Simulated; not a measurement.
Species: No2+. Configuration: [Rn] 5f14.

Method: scalar-relativistic Kohn-Sham, r2SCAN, spin-polarised, spherical densities, finite nucleus; meta-GGA in the generalised Kohn-Sham scheme; Fermi nuclear charge, rms radius 5.9 fm (estimated from 0.836 A^(1/3) + 0.57 fm); computed with a radial shooting solver on a logarithmic mesh with Libxc functionals.

Energy parts (eV):
total: -994450.69
kinetic: 1229022.72
electron-nucleus: -2571384.52
Hartree: 363458.37
exchange-correlation: -15547.26

Orbitals (lengths in bohr, moments of r in powers of bohr; r(90%) holds 90 % of the orbital's charge):
| orbital | occ. | eigenvalue (eV) | <1/r> | r(90%) | <r^2> |
|---|---|---|---|---|---|
| 1s | 2 | -150110.3 | 149.8 | 0.0218 | 0.0001927 |
| 2s | 2 | -29297.85 | 35.42 | 0.0765 | 0.002837 |
| 2p | 6 | -23321.72 | 27.63 | 0.0770 | 0.002707 |
| 3s | 2 | -7657.445 | 12.90 | 0.186 | 0.01822 |
| 3p | 6 | -6032.038 | 10.76 | 0.199 | 0.02051 |
| 3d | 10 | -4839.252 | 9.830 | 0.188 | 0.01728 |
| 4s | 2 | -2079.779 | 5.650 | 0.386 | 0.08232 |
| 4p | 6 | -1549.996 | 4.821 | 0.426 | 0.09915 |
| 4d | 10 | -1093.072 | 4.341 | 0.450 | 0.1072 |
| 4f | 14 | -637.6852 | 3.995 | 0.451 | 0.1006 |
| 5s | 2 | -492.2810 | 2.611 | 0.771 | 0.3351 |
| 5p | 6 | -322.6066 | 2.209 | 0.883 | 0.4346 |
| 5d | 10 | -164.4780 | 1.861 | 1.04 | 0.5836 |
| 6s | 2 | -80.1923 | 1.100 | 1.73 | 1.641 |
| 6p | 6 | -41.5365 | 0.8340 | 2.24 | 2.693 |
| 5f | 14 | -20.9583 | 1.288 | 1.68 | 1.343 |

The highest occupied level is 5f at -20.958 eV. The electron density at the nucleus is 1.636e+07 e/bohr^3 (large components only).

Time and hardware: the calculation behind this needed 0.35 s of wall time on one thread (processor not recorded).
